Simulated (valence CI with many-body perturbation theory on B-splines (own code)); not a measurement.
## Ac15+: calculated level list

Calculated by configuration interaction combined with many-body perturbation theory (CI+MBPT): six valence electrons over a frozen Dirac-Fock core [Xe] 4f14, radial functions for each j: 7 s, 7 p, 8 d, 6 f, 4 g, 1 h, with the one-electron correlation potential Σ1 (screened to all orders), the two-electron term Σ2, the three-electron term Σ3, Breit, model QED; selected single and double excitations, second order for the rest, scaled by the run's own slope (own B-spline code, finite nucleus).

No measured levels were compared; by estimate terms of the open shell hold to 2 to 4 % of their energy, and close levels can change places. Core correlation moves these levels by up to 2800 cm⁻¹, and in measured spectra 5 to 20 % of such shifts remained as error; rates that hang on mixing are uncertain with them. Not all symmetries were solved, so the list stops early. Among the levels kept, up to 680 cm⁻¹ of a level comes from second order outside the variational space, and about a tenth of that is noise between levels of different J, which matters for small intervals. Only levels of the ground parity were solved; by the run's estimate the other parity begins above the list, which can be wrong where configurations are misplaced.

Levels 1 to 6 of 6, with energies above the lowest level, (5d3/2^4 5d5/2^2) J=4. "Leading %" is the weight of the configuration and term that name the level; weights of strongly mixed levels are sums over their largest components and can fall short. In the jj column 3d3/2^4 stands for four electrons in 3d with j = 3/2.

```tsv
No.	Configuration	Term	J	E (cm⁻¹)	Leading %	Second component	g	Leading jj
1	5d6	5D	4	0.0	43	36 % 5d6 3F	1.303	5d3/2^4 5d5/2^2 (91 %)
2	5d6	3P	2	10874	40	20 % 5d6 5D	1.317	5d3/2^4 5d5/2^2 (92 %)
3	5d6	3P	0	33078	45	28 % 5d6 5D		5d3/2^4 5d5/2^2 (78 %)
4	5d6	5D	3	45525	72	17 % 5d6 3F	1.399	5d3/2^3 5d5/2^3 (92 %)
5	5d6	5D	4	51497	38	23 % 5d6 3H	1.154	5d3/2^3 5d5/2^3 (90 %)
6	5d6	5D	1	52619	57	27 % 5d6 3P	1.349	5d3/2^3 5d5/2^3 (93 %)
```

The ionisation energy to 5d5 4P_5/2 of the next ion comes out as 331.23 eV (NIST: 330 ± 3 eV (theoretical)). All 6 levels together are meant to be complete up to 63604 cm⁻¹.

The run behind this needed 38 min of wall time on one thread of Intel Xeon at 2.3 GHz. The host was shared with other jobs.
